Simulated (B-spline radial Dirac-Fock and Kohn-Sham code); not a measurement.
# How the binding energies of Cm¹⁵⁺ add up

System: curium as Cm¹⁵⁺, configuration [Xe] 4f14 5d10 5f1 6s2; nuclear rms radius 5.8153 fm (A = 247).

Method: ΔSCF Dirac-Fock with Breit, self-energy and vacuum polarisation, finite nucleus, configuration average. Computed with an atomic code on a B-spline grid. Electron correlation is not included. Energies are counted from the vacuum level.

All terms are in eV, carry their sign (relaxation lowers the binding energy) and add up to the binding energy; ⟨r⟩ is the mean radius of the orbital in the initial state.

```csv
subshell,−ε (Koopmans),relaxation,Breit,self-energy,vacuum polarisation,binding energy,⟨r⟩ (bohr)
1s,129482.5,-101.44,-557.41,-406.75,108.30,128525.2,0.013
2s,25006.9,-57.83,-70.80,-68.48,17.71,24827.5,0.053
2p1/2,24133.7,-64.01,-117.26,-7.46,2.43,23947.4,0.043
2p3/2,19389.6,-57.02,-60.46,-6.34,-0.52,19265.2,0.053
3s,6697.7,-29.99,-14.30,-16.09,4.17,6641.5,0.138
3p1/2,6299.8,-31.71,-24.04,-2.17,0.63,6242.6,0.129
3p3/2,5183.8,-27.92,-11.58,-1.70,-0.17,5142.4,0.148
3d3/2,4564.2,-31.76,-10.43,1.01,-0.19,4522.8,0.128
3d5/2,4345.0,-30.54,-6.92,0.46,-0.17,4307.9,0.133
4s,2001.5,-11.17,-3.41,-4.34,1.14,1983.7,0.298
4p1/2,1818.4,-11.40,-5.82,-0.49,0.16,1800.8,0.296
4p3/2,1516.9,-9.54,-2.42,-0.37,-0.06,1504.5,0.332
4d3/2,1227.1,-9.90,-1.85,0.32,-0.06,1215.6,0.327
4d5/2,1172.1,-9.37,-0.99,0.18,-0.06,1161.9,0.338
4f5/2,789.6,-10.36,-0.14,0.29,-0.05,779.4,0.323
4f7/2,775.0,-10.07,0.25,0.24,-0.05,765.3,0.328
5s,675.5,-2.50,-0.85,-1.13,0.30,671.4,0.611
5p1/2,598.3,-2.40,-1.40,-0.09,0.03,594.5,0.631
5p3/2,521.1,-1.83,-0.53,-0.06,-0.02,518.6,0.700
5d3/2,402.6,-1.60,-0.32,0.10,-0.02,400.8,0.754
5d5/2,390.3,-1.45,-0.13,0.07,-0.02,388.7,0.777
5f,262.1,-0.83,0.09,0.07,-0.01,261.4,0.926
6s,290.4,-0.35,-0.26,-0.35,0.09,289.5,1.168
```

For the deepest level, K (1s), the Breit terms make up -0.434 % of the binding energy, QED -0.232 % and orbital relaxation -0.079 %.

Spin-orbit splittings: 2p 4682.2 eV, 3p 1100.1 eV, 3d 214.9 eV, 4p 296.3 eV, 4d 53.75 eV, 4f 14.05 eV, 5p 75.86 eV, 5d 12.00 eV.

Going to the tabulated ground configuration of the next ion removes an electron from O6,7 (5f), computed at 261.4 eV. NIST lists 272 ± 14 eV as the ionisation energy of this species (theoretical), +10.60 eV from the computed value, within the stated uncertainty.
